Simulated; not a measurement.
Results of a calculation; reference values are marked as such.
All-electron atom: Os XIII in [Kr] 4d10 4f14 5s2 5p2.

Level of theory: Dirac Kohn-Sham, relativistic LDA (MacDonald-Vosko exchange, VWN5 correlation), spin-unpolarised, spherical densities, finite nucleus; open shells fill j = l - 1/2 first; Fermi nuclear charge, rms radius 5.4126 fm (a radial shooting solver on a logarithmic mesh with Libxc functionals).

Energy parts (hartree):
total: -17190.5116
kinetic: 19433.5918
electron-nucleus: -42529.4301
Hartree: 6194.0925
exchange-correlation: -288.7659

Orbitals (lengths in bohr, moments of r in powers of bohr; r(90%) holds 90 % of the orbital's charge):
orbital  occ.  eigenvalue (hartree)  r(90%)
1s1/2       2             -2698.865  0.0325
2s1/2       2             -476.9702   0.117
2p1/2       2             -457.5296   0.102
2p3/2       4             -401.9804   0.113
3s1/2       2             -117.0943   0.285
3p1/2       2             -108.3009   0.277
3p3/2       4             -96.16745   0.298
3d3/2       4             -81.30434   0.270
3d5/2       6             -78.65841   0.276
4s1/2       2             -30.86350   0.621
4p1/2       2             -27.15293   0.634
4p3/2       4             -24.28574   0.682
4d3/2       4             -18.15101   0.719
4d5/2       6             -17.61445   0.735
5s1/2       2             -10.69496    1.33
4f5/2       6              -9.77011   0.855
4f7/2       8              -9.66207   0.865
5p1/2       2              -9.41683    1.41
5p3/2       0              -8.81797    1.49

The highest occupied level is 5p1/2 at -256.25 eV. The electron density at the nucleus is 1.651e+06 e/bohr^3. The density falls to 0.001 e/bohr^3 at r = 2.08 bohr. Summed over all electrons, <r^2> = 14.38 bohr^2, which gives a Langevin (diamagnetic) susceptibility term of -11.4 x 10^-6 cm^3/mol. For comparison, the ionisation energy in NIST's Atomic Spectra Database is 269 eV (theoretical). In exact Kohn-Sham theory the highest level is minus the ionisation energy, but local and semilocal functionals leave it too shallow, through self-interaction and a potential that decays too fast; potentials with the right tail come closer.

Beside tabulated values, note that spin-unpolarised runs miss the spin-polarisation part of the exchange energy of open shells.

Run time: the calculation behind this took 0.15 s of wall time on one thread (processor not recorded).
